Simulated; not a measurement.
Reaction (substitution at a C–O bond): `BCOC(F)=[Se]` + `C[SiH2]N` → `BCN[SiH2]C` + `OC(F)=[Se]`

Calculated with an electronic-structure code (gas phase, PBE0-D4/def2-TZVP geometries, no zero-point term in ΔE). CCSD(T)/CBS adds triple-zeta CCSD(T) − MP2 to the extrapolated MP2 energy (def2 sets, frozen cores). DFT in def2-TZVPP. B3LYP here is the variant with VWN-RPA as its local correlation; programs differ in this. For Se outer-core shells are correlated without core-valence functions, which leaves a few kJ/mol of doubt a bond. Scalar relativity is left out up to krypton. Each species was taken in one conformer, which may not be the lowest.

`BCOC(F)=[Se]`:

Z-matrix (Å, degrees):
```
C
O 1 1.436
B 1 1.547 2 112.8
H 1 1.099 2 108.9 3 -123.5
H 1 1.099 2 108.9 3 123.8
C 2 1.300 1 118.7 3 179.6
H 3 1.192 1 122.4 2 -0.3
H 3 1.194 1 116.7 2 179.8
F 6 1.314 2 107.7 1 179.9
Se 6 1.772 2 130.1 1 -0.1
```

`C[SiH2]N`:

Z-matrix (Å, degrees):
```
C
Si 1 1.871
H 1 1.093 2 111.2
H 1 1.094 2 110.5 3 119.8
H 1 1.093 2 111.2 3 -120.4
N 2 1.720 1 116.4 3 60.2
H 2 1.489 1 108.4 3 -179.4
H 2 1.489 1 108.4 3 -60.3
H 6 1.007 2 120.7 1 73.7
H 6 1.007 2 120.7 1 -73.5
```

`BCN[SiH2]C`:

```xyz
15

B    -0.086   -2.761   -0.311
C     0.288   -1.301    0.024
N    -0.766   -0.316    0.059
Si   -0.566    1.301    0.606
C     0.640    2.248   -0.460
H    -1.227   -3.111   -0.434
H     0.791   -3.570   -0.414
H     0.813   -1.403    1.000
H     1.102   -0.999   -0.655
H    -1.692   -0.708    0.036
H    -1.921    1.917    0.567
H    -0.057    1.361    2.013
H     0.296    2.295   -1.496
H     0.758    3.269   -0.087
H     1.627    1.778   -0.449
```

`OC(F)=[Se]`:

Z-matrix (Å, degrees):
```
C
O 1 1.311
Se 1 1.768 2 127.8
F 1 1.306 2 108.3 3 180.0
H 2 0.968 1 107.3 3 -0.0
```

```json
{"level": "PBE-D4", "ΔE (kJ/mol)": "-1.6"}
{"level": "PBE0-D4", "ΔE (kJ/mol)": "-1.6"}
{"level": "B3LYP-D4", "ΔE (kJ/mol)": "3.6"}
{"level": "ωB97X-V", "ΔE (kJ/mol)": "4.1"}
{"level": "ωB97M-V", "ΔE (kJ/mol)": "2.8"}
{"level": "SCS-MP2/def2-TZVPP", "ΔE (kJ/mol)": "5.7"}
{"level": "MP2/CBS(def2)", "ΔE (kJ/mol)": "5.4"}
{"level": "CCSD/CBS(def2)", "ΔE (kJ/mol)": "4.9"}
```

(1) What does CCSD(T)/CBS give? (Best estimate.)

Largest T1 diagnostic among the species: 0.016.

Results:

(1) Computed: +5.5 kJ/mol. The listed levels differ from it by -7.1, -7.1, -1.9, -1.4, -2.7, 0.2, -0.1, -0.6 kJ/mol.

In def2-TZVPP, CCSD(T) changes the Hartree–Fock value by −3.1 kJ/mol (the triples alone add +0.6 kJ/mol) and MP2 changes it by −3.2 kJ/mol.

CCSD(T)/CBS has its own doubt, a few kJ/mol and more with outer-core shells, so smaller differences from it don't rank the levels.

Wall-clock times of runs on species here (5 to 15 atoms): PBE-D4/def2-TZVPP single point (4 runs), 2.2 to 3.8 s each on 2 to 4 threads; B3LYP-D4/def2-TZVPP single point (4 runs), 3.4 to 8.5 s each on 2 to 4 threads; B97M-V/def2-TZVPP single point (2 runs), 7 to 10 s each on 2 threads; wB97M-V/def2-TZVPP single point (4 runs), 11 to 18 s each on 2 to 4 threads; PBE0-D4/def2-TZVP relaxation (4 runs), 20 s to 2.6 min each on 2 to 4 threads; CCSD(T)/def2-TZVPP single point (4 runs), 50 s to 18 min each on 2 to 4 threads. The processor was Arm Neoverse V1 (where recorded). Some hosts were shared, so the times are rough. The program was a development build.
